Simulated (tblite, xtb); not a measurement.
C2H6Al2F4, singlet, at a GFN2-xTB geometry (such geometries of metal compounds can be far from the true shape). Base run: GFN1-xTB in xtb.

Geometry (Å):
```xyz
14

Al     1.2554    -0.0452     0.0184
Al    -1.2554     0.0452     0.0143
C     -0.0838     1.7585    -0.1908
H      0.8823     2.0369     0.2789
H     -0.8018     2.4632     0.2546
H     -0.0009     2.0317    -1.2498
F      1.9580     0.0493     1.5031
F      2.1930     0.1765    -1.3140
C      0.0845    -1.7587    -0.1893
H     -0.8832    -2.0367     0.2774
H      0.8010    -2.4630     0.2588
H      0.0049    -2.0325    -1.2485
F     -1.9629    -0.0483     1.4968
F     -2.1887    -0.1773    -1.3210
```
All else is at xtb's defaults.
Base energy -30.85775 Eh.

Programs used: tblite, xtb; a row that names a program was run with it.

Each row names what was changed in the base input (with any setting that the change needs).

| change | ΔE vs base (mEh) | HOMO-LUMO gap (eV) | dipole (D) | G_solv (kcal/mol) | SCF cycles |
|---|---|---|---|---|---|
| base | 0.000 | 4.24 | 0.63 | - | 9 |
| gbsa = toluene | (withheld) | (withheld) | (withheld) | (withheld) | 8 |
| acc = 1000 | -0.001 | 4.24 | 0.63 | - | 6 |
| program = tblite; method = gfn1 | 0.000 | - | - | - | - |
| program = tblite; method = gfn1; option = (--efield, 0,0,0.1) | 0.394 | - | - | - | - |
| alpb = water | (withheld) | (withheld) | (withheld) | (withheld) | 9 |
| etemp = 5000 | -0.573 | 4.25 | 0.63 | - | 9 |

Question: Complete the blanks.

Answer: 
- gbsa = toluene, ΔE vs base (mEh): -12.011
- gbsa = toluene, HOMO-LUMO gap (eV): 4.16
- gbsa = toluene, dipole (D): 0.69
- gbsa = toluene, G_solv (kcal/mol): -7.86
- alpb = water, ΔE vs base (mEh): -7.401
- alpb = water, HOMO-LUMO gap (eV): 4.14
- alpb = water, dipole (D): 0.71
- alpb = water, G_solv (kcal/mol): -5.41

ALPB and GBSA are two models with their own fitted parameters for each solvent, which aren't always the measured dielectric constant.
